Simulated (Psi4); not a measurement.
The Psi4 input:
```
memory 2 GB

molecule {
0 2
C     2.53902793   -0.49047836   -0.22754881
O     1.32893261    0.07963565    0.19137482
C     0.21049801   -0.38095481   -0.53931007
C    -1.01321548    0.29660661   -0.01166368
C    -2.35029139   -0.00113138   -0.58464030
O    -0.98343622    0.73017640    1.29072745
H     3.31802086   -0.06850358    0.40443870
H     2.74894643   -0.25040278   -1.27681134
H     2.52436432   -1.58174326   -0.11233550
H     0.14214938   -1.48858731   -0.44449065
H     0.33134794   -0.16324556   -1.61430022
H    -2.65772288   -1.03900354   -0.40227257
H    -3.08640883    0.65241195   -0.12513176
H    -2.34724513    0.15742321   -1.66203616
H    -0.05353769    0.75890219    1.55509863
}

set {
  basis 6-31+g*
  reference uks
}

energy('b3lyp')
print_variables()
```

Question: What does this run give for the dipole moment, total energy, number of basis functions, <S^2>, nuclear repulsion energy?

Answer: 
The dipole moment is 2.67 D and the total energy comes out as -308.230467 Ha. The number of basis functions comes out as 132 and the <S^2> comes out as 0.754. The nuclear repulsion energy comes out as 250.3803 Eh.

These values belong to the state on which the SCF converged, which isn't shown to be the lowest.

Question: Roughly what does it cost on one core?

Answer: roughly 24 core-seconds.
